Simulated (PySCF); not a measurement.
Two species compared at the same levels of theory.

First species: C6H9FSSi.
Geometry (GFN2-xTB, Å), atoms numbered from 1 in this order:
```xyz
18
C6H9FSSi angstrom
C     -2.8800   -0.9576    1.4724
C     -2.0104   -0.6887    0.6961
C     -0.9518   -0.3261   -0.2307
C     -1.4815    0.6804   -1.2555
C      0.2313    0.2672    0.5332
S      1.0032   -0.9390    1.7170
C      2.6400   -0.5842    0.9379
Si     1.8777    0.5276   -0.4007
F      2.4016    2.0518   -0.3468
H     -3.6400   -1.2093    2.1498
H     -0.6210   -1.2363   -0.7462
H     -0.6974    0.9552   -1.9585
H     -2.3154    0.2514   -1.8063
H     -1.8286    1.5801   -0.7514
H     -0.1108    1.1293    1.1108
H      3.2918   -0.0939    1.6572
H      3.1077   -1.5098    0.6156
H      1.9747    0.1083   -1.7856
```

Second species: C₆H₉FSSi.
SMILES: `C=C(C#CC[SiH2]S)CF`

Levels: PBE0/pcSseg-1 for dipole moment, HOMO energy, LUMO energy and HOMO–LUMO gap; GFN2-xTB for rotational constant A and rotational constant C. Geometries: GFN2-xTB. All species are isolated and taken at one optimised geometry, non-relativistic unless stated. Electronic properties by PySCF.

The conformers computed, where there is a choice (atom-mapped SMILES and torsion angles):
- `[CH:1]#[C:2][C@@H:3]([CH3:4])[C@H:5]1[S:6][CH2:7][Si@@H:8]1[F:9]`: C2–C3–C5–S6 63°
- `[CH2:1]=[C:2]([C:3]#[C:4][CH2:5][SiH2:6][SH:7])[CH2:8][F:9]`: C4–C5–Si6–S7 -63°, C1–C2–C8–F9 0°, H–S7–Si6–C5 180°

(1) Which has the higher HOMO energy?

(2) Which has the higher rotational constant A?

(3) Which of the two has the higher rotational constant C, and by how much?

(4) Which has the higher LUMO energy?

(5) Which of the two has the higher dipole moment, and by how much?

(6) Which has the higher HOMO–LUMO gap?

## Answers

(1) The first: -6.58 eV against -6.84 eV, a difference of 0.26 eV.

(2) The second: 1.943 GHz against 1.795 GHz, a difference of 0.148 GHz.

(3) The first: 0.628 GHz against 0.395 GHz, a difference of 0.233 GHz.

(4) The first: -0.25 eV against -0.71 eV, a difference of 0.46 eV.

(5) The second: 3.27 D against 1.62 D, a difference of 1.65 D.

(6) The first: 6.33 eV against 6.13 eV, a difference of 0.20 eV.

On the first: A dipole of 1.62 D is allowed in C1, and pure rotational transitions are dipole-allowed. In atomic units the dipole is 0.64 e·bohr (1 au = 2.5417 D).

On the second: A dipole of 3.27 D is allowed in C1, and pure rotational transitions are dipole-allowed. In atomic units the dipole is 1.29 e·bohr (1 au = 2.5417 D).

Timing: of two timed runs behind this (PBE0/pcSseg-1 NMR shielding; inputs of 18 atoms), the shorter needed 67 s of wall time and the longer 69 s, on one thread of Arm Neoverse N1. The hosts were shared with other jobs.
